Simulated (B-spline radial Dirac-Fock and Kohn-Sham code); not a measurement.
**Ionisation energies of lawrencium ions, computed and tabulated**

Method: ΔSCF Dirac-Fock with Breit, self-energy and vacuum polarisation, finite nucleus, configuration average. Computed with a radial atomic solver. Each value is the difference of the configuration-average energies of two neighbouring ions in their tabulated ground configurations. Electron correlation is not included. NIST's values refer to the lowest levels; many for high charge states are themselves semi-empirical or theoretical. Where a p, d or f shell is open in either ion the computed value averages over both j values and all terms, while the table refers to the lowest levels; that difference holds spin-orbit splitting (largest in heavy or highly charged ions), term energies where several electrons share open shells, and correlation, and it can reach 10 % or more.

```
   ion  configuration  computed (eV)    NIST (eV)         kind  NIST − computed (eV)
 Lr⁹³⁺   [He] 2s2 2p6        34700.4  32400 ± 400  theoretical              -2300.38
 Lr⁹⁴⁺   [He] 2s2 2p5        35240.6  32900 ± 400  theoretical              -2340.60
 Lr⁹⁵⁺   [He] 2s2 2p4        35785.0  33400 ± 400  theoretical              -2384.97
 Lr⁹⁶⁺   [He] 2s2 2p3        36333.5  33900 ± 400  theoretical              -2433.49
 Lr⁹⁷⁺   [He] 2s2 2p2        36886.2  41600 ± 400  theoretical              +4713.82
 Lr⁹⁸⁺   [He] 2s2 2p1        37443.1  42300 ± 500  theoretical              +4856.94
 Lr⁹⁹⁺       [He] 2s2        43158.6  43200 ± 500  theoretical                +41.37
Lr¹⁰⁰⁺       [He] 2s1        43718.2    43759 ± 6  theoretical                +40.83
Lr¹⁰¹⁺            1s2       170111.6   170116 ± 8  theoretical                 +4.42
Lr¹⁰²⁺            1s1       172923.0   172928 ± 9  theoretical                 +5.01
```

**Question.** Where in this range is the largest relative jump, and why?

**Answer.** From Lr¹⁰⁰⁺ (43718.2 eV) to Lr¹⁰¹⁺ (170111.6 eV), a factor of 3.89. The configuration goes from [He] 2s1 to 1s2, so the next electron comes out of a deeper subshell.
